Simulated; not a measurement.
The gradient vanishes at this geometry of NiF2.

```xyz
3

Ni     0.0147    -0.0358    -0.7462
F      1.3327     0.0276     0.3990
F     -1.3474     0.0082     0.3472
```
Charge 0, spin multiplicity 5.

**Question.** Minimum or saddle, according to r2SCANh/def2-TZVP, unrestricted?

**Answer.** Minimum. Modes (cm⁻¹): 224, 636, 637. At this level the state lies 409.6 kJ/mol above the end found at multiplicity 3. At this point <S²> = 6.01.
